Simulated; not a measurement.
Reactions of CH6GeO3 (`[CH3][Ge]([OH])([OH])[OH]`).

Computed with an electronic-structure code on PBE0-D4/def2-TZVP structures; ΔE is electronic, products minus reactants. CBS: MP2 limit from def2 TZ/QZ plus the TZ coupled-cluster correction, frozen cores. Elements past krypton have def2 core potentials. For Ga, Ge, Sn outer-core shells are correlated without core-valence functions, which leaves a few kJ/mol of doubt a bond. Scalar relativity is left out up to krypton. One conformer a species, not always the lowest.

```tsv
reaction	CCSD/CBS(def2) (kcal/mol)	MP2/CBS(def2) (kcal/mol)	HF/CBS(def2) (kcal/mol)	CCSD(T)/CBS(def2) (kcal/mol)
`[CH3][Ge]([OH])([OH])[OH]` + `[F][Al]([F])[SH]` → `C[S][Al]([F])[F]` + `[OH][GeH]([OH])[OH]`	16.8	16.9	15.1	16.7
`[CH3][Ge]([OH])([OH])[OH]` + `[F][Ge]([F])([F])[F]` → `[CH3][Ge]([OH])([OH])[F]` + `[OH][Ge]([F])([F])[F]`	-5.6	-5.2	-5.8	-5.4
`[CH3][Ge]([OH])([OH])[OH]` + `F[SiH](F)[SiH3]` → `[CH3][Ge]([OH])([OH])[SiH3]` + `O[SiH](F)F`	-22.5	-23.5	-21.9	-22.4
`[CH3][Ge]([OH])([OH])[OH]` + `C1CSC1` → `[OH][GeH]([OH])[OH]` + `CC1CCS1`	8.7	8.4	7.8	8.5
`[CH3][Ge]([OH])([OH])[OH]` + `C[O][Sn]([OH])([Cl])[Cl]` → `C[O][Ge]([CH3])([OH])[OH]` + `[OH][Sn]([OH])([Cl])[Cl]`	0.5	0.7	0.0	0.6
`[CH3][Ge]([OH])([OH])[OH]` + `C[CH2][Al]([OH])[SH]` → `C[CH2][Al]([SH])[O]C` + `[OH][GeH]([OH])[OH]`	26.1	28.1	21.2	26.4
`[CH3][Ge]([OH])([OH])[OH]` + `[BH2][GaH][SiH3]` → `[OH][Ge]([OH])([OH])[SiH3]` + `[BH2][GaH][CH3]`	5.5	4.8	6.0	5.3
```

Largest T1 diagnostic: 0.014, for `[BH2][GaH][SiH3]`.

Wall-clock times of runs on species here (5 to 15 atoms): PBE0-D4/def2-TZVP relaxation (20 runs), 6 to 71 s each on 2 to 4 threads, plus one NVIDIA H100 GPU for 6 of the runs; PBE0-D4/def2-TZVP vibrational analysis (14 runs), 7 s to 4.4 min each on 2 to 4 threads, plus one NVIDIA H100 GPU for one of the runs. They ran on various AMD EPYC, Arm Neoverse and Intel Xeon processors (where recorded). Some hosts and some GPUs were shared, and the program was a development build.
